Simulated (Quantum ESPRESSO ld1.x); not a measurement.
Values are calculated unless marked as measured or tabulated.
All-electron atom: U in [Rn] 5f5 7p1 (not the ground configuration).

Level of theory: scalar-relativistic Kohn-Sham, LDA (Slater exchange, Perdew-Wang correlation), spin-polarised, spherical densities, point nucleus; open shells are filled with parallel spins first (ld1.x of Quantum ESPRESSO 7.5).

Energy parts (eV):
total: -760965.4
kinetic: 895899.7
electron-nucleus: -1928208.7
Hartree: 283818.8
exchange-correlation: -12475.2

Orbitals (lengths in bohr, moments of r in powers of bohr; r(90%) holds 90 % of the orbital's charge):
1s down: occ. 1; eigenvalue (eV) -116019; r(90%) 0.0253; <1/r> 123.0
1s up: occ. 1; eigenvalue (eV) -116019; r(90%) 0.0253; <1/r> 123.0
2s up: occ. 1; eigenvalue (eV) -21688.9; r(90%) 0.0895; <1/r> 28.96
2s down: occ. 1; eigenvalue (eV) -21688.9; r(90%) 0.0895; <1/r> 28.96
2p up: occ. 3; eigenvalue (eV) -18012.6; r(90%) 0.0874; <1/r> 24.15
2p down: occ. 3; eigenvalue (eV) -18012.6; r(90%) 0.0874; <1/r> 24.15
3s up: occ. 1; eigenvalue (eV) -5470.99; r(90%) 0.217; <1/r> 10.67
3s down: occ. 1; eigenvalue (eV) -5470.66; r(90%) 0.217; <1/r> 10.67
3p up: occ. 3; eigenvalue (eV) -4451.15; r(90%) 0.228; <1/r> 9.315
3p down: occ. 3; eigenvalue (eV) -4450.82; r(90%) 0.228; <1/r> 9.316
3d up: occ. 5; eigenvalue (eV) -3568.24; r(90%) 0.214; <1/r> 8.646
3d down: occ. 5; eigenvalue (eV) -3567.97; r(90%) 0.214; <1/r> 8.646
4s up: occ. 1; eigenvalue (eV) -1388.69; r(90%) 0.458; <1/r> 4.656
4s down: occ. 1; eigenvalue (eV) -1388.44; r(90%) 0.458; <1/r> 4.655
4p up: occ. 3; eigenvalue (eV) -1055.69; r(90%) 0.498; <1/r> 4.091
4p down: occ. 3; eigenvalue (eV) -1055.46; r(90%) 0.498; <1/r> 4.090
4d up: occ. 5; eigenvalue (eV) -721.447; r(90%) 0.530; <1/r> 3.696
4d down: occ. 5; eigenvalue (eV) -721.202; r(90%) 0.530; <1/r> 3.696
4f up: occ. 7; eigenvalue (eV) -366.896; r(90%) 0.550; <1/r> 3.352
4f down: occ. 7; eigenvalue (eV) -366.550; r(90%) 0.550; <1/r> 3.353
5s up: occ. 1; eigenvalue (eV) -304.686; r(90%) 0.942; <1/r> 2.099
5s down: occ. 1; eigenvalue (eV) -303.535; r(90%) 0.940; <1/r> 2.103
5p up: occ. 3; eigenvalue (eV) -201.745; r(90%) 1.07; <1/r> 1.806
5p down: occ. 3; eigenvalue (eV) -200.244; r(90%) 1.07; <1/r> 1.811
5d up: occ. 5; eigenvalue (eV) -94.0587; r(90%) 1.30; <1/r> 1.490
5d down: occ. 5; eigenvalue (eV) -92.1623; r(90%) 1.29; <1/r> 1.496
6s up: occ. 1; eigenvalue (eV) -45.2054; r(90%) 2.12; <1/r> 0.8830
6s down: occ. 1; eigenvalue (eV) -43.0000; r(90%) 2.14; <1/r> 0.8787
6p up: occ. 3; eigenvalue (eV) -21.4397; r(90%) 2.72; <1/r> 0.6894
6p down: occ. 3; eigenvalue (eV) -19.5884; r(90%) 2.76; <1/r> 0.6810
7p up: occ. 1; eigenvalue (eV) -1.7988; r(90%) 9.26; <1/r> 0.1959
7p down: occ. 0; eigenvalue (eV) -1.1035; r(90%) 10.7; <1/r> 0.1752
5f up: occ. 5; eigenvalue (eV) -0.6099; r(90%) 3.41; <1/r> 0.8007

The highest occupied level is 5f up at -0.610 eV. The configuration is held as typed, so some empty levels lie below it. The density falls to 0.001 e/bohr^3 at r = 4.98 bohr. Summed over all electrons, <r^2> = 119.8 bohr^2, which gives a Langevin (diamagnetic) susceptibility term of -94.9 x 10^-6 cm^3/mol. Spin moment in Bohr magnetons: 6.

The run behind this took 1.3 s on one thread (processor not recorded).
